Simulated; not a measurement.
Values are calculated unless marked as measured or tabulated.
Ionisation of neutral curium, [Rn] 5f7 6d1 7s2, to [Rn] 5f7 7s2 as the strength of local exchange is varied. Code: a radial shooting solver on a logarithmic mesh with Libxc functionals. Model: scalar-relativistic Kohn-Sham, Slater X-alpha exchange (alpha = 2/3 is LDA exchange), no correlation, spin-polarised, spherical densities, finite nucleus; open shells are filled with parallel spins first (spin-orbit coupling, left out, can overturn this in heavy ions); Fermi nuclear charge, rms radius 5.8153 fm.

| alpha | E(Cm) (hartree) | exchange (hartree) | IE (eV) | -e of the level emptied (eV) | <r> of it (bohr) |
|---|---|---|---|---|---|
| 0.584 | -31113.5417 | -423.6505 | 4.252 | 1.269 (6d) | 3.294 |
| 0.667 | -31174.3425 | -484.8562 | 4.953 | 1.833 (6d) | 3.106 |
| 0.677 | -31181.6763 | -492.2469 | 5.041 | 1.905 (6d) | 3.087 |
| 0.716 | -31210.2956 | -521.1046 | 5.389 | 2.195 (6d) | 3.014 |
| 0.807 | -31277.1810 | -588.6488 | 6.238 | 2.918 (6d) | 2.869 |
| 0.919 | -31359.7068 | -672.1825 | 7.351 | 3.892 (6d) | 2.722 |
| 0.999 | -31418.7923 | -732.1207 | 8.191 | 4.642 (6d) | 2.633 |

NIST Atomic Spectra Database: 5.992 eV (measured). The Delta-SCF value meets it near alpha = 0.78. Open shells are spherical and high-spin; term and fine-structure splittings are not resolved. Spin-orbit splitting is averaged out at the scalar-relativistic level.

Run times: 14 timed runs behind this needed 0.4 to 0.45 s of wall time each (median 0.43 s), on one thread (processor not recorded).
